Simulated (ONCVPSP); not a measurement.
Pseudopotential generation for antimony (Sb): ONCV, LDA (Perdew-Wang 92), scalar-relativistic.

```
Element                 : Sb (Z = 51)
Generator               : ONCVPSP 4.0.1
Type                    : optimised norm-conserving Vanderbilt (ONCV)
Functional              : LDA (Perdew-Wang 92)
Relativity              : scalar-relativistic
Frozen core             : [Kr]
Valence charge          : 15
Reference configuration : 4d10 5s2 5p2.5 (charge +0.5)
Partial waves           : 5s: rc 1.80 bohr, ncon 3, nbas 7, qcut 4.2 1/bohr, 1 projector; 5p: rc 2.45 bohr, ncon 4, nbas 8, qcut 3.9 1/bohr, 2 projectors, debl 0.5 Ha; 4d: rc 1.10 bohr, ncon 4, nbas 8, qcut 10.3 1/bohr, 1 projector
Local potential         : polynomial inside 1.00 bohr (lpopt 5, dvloc0 -1 Ha)
Core correction         : Teter function, fcfact 1.75, rcfact 1.1
```

All-electron outer shells of the reference configuration (LDA (PZ), scalar-relativistic, ld1.x):

```json
{"shell": "4s", "level (eV)": "-152.58", "outermost node (bohr)": "0.39", "outermost maximum (bohr)": "0.73"}
{"shell": "4p", "level (eV)": "-105.69", "outermost node (bohr)": "0.39", "outermost maximum (bohr)": "0.76"}
{"shell": "4d", "level (eV)": "-37.63", "outermost node (bohr)": "0.38", "outermost maximum (bohr)": "0.84"}
{"shell": "5s", "level (eV)": "-16.87", "outermost node (bohr)": "0.95", "outermost maximum (bohr)": "1.88"}
{"shell": "5p", "level (eV)": "-8.48", "outermost node (bohr)": "1.04", "outermost maximum (bohr)": "2.29"}
```

(1) Does this generation succeed?

Results:

(1) No. ONCVPSP 4.0.1 stopped with "ERROR pspot: first pseudo wave function has node, program will stop": the optimised pseudo-wave of the first projector has a node, so the radial equation cannot be inverted for a potential. It happened in the s channel.

The ONCVPSP run behind this lasted 0.21 s of wall time on one thread (processor not recorded).
